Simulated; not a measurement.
H4INSSi (`N[SiH](S)I`). Total charge 0; spin multiplicity 1. I takes the def2 core potential.

```xyz
8

N    -0.7910    0.5278    1.0902
Si   -0.1757   -0.0816   -0.3697
S     1.6279    0.9871   -0.7120
I     0.3306   -2.4976   -0.4231
H    -1.7652    0.4062    1.3168
H    -0.2133    0.5565    1.9154
H    -1.2169    0.1024   -1.4023
H     2.2035   -0.0009   -1.4153
```

Task: List the harmonic frequencies (cm⁻¹, unscaled) at PBE0-D4/def2-TZVP. (Best estimate.)

Result: Computed: 128, 172, 205, 225, 314, 338, 435, 529, 705, 744, 805, 897, 913, 1576, 2253, 2722, 3599, 3697.

Task: Is this a minimum?

Result: Yes, all 18 modes are real.

Task: Give the ideal-gas thermochemistry at 298.15 K and 1 bar (rigid rotor, harmonic oscillator; point group C1, symmetry number 1).

Result: Zero-point energy 121.2 kJ/mol; H(298) − E = 141.6 kJ/mol; entropy 356.2 J/(mol·K), of which translation 175.2, rotation 120.6, vibration 60.4; G(298) − E = 35.4 kJ/mol.

Wall-clock times of runs on this molecule (8 atoms): PBE0-D4/def2-TZVP relaxation, 32 s; PBE0-D4/def2-TZVP vibrational analysis, 1.9 min. They ran on 4 threads of Arm Neoverse V1. The hosts were shared, and the program was a development build.
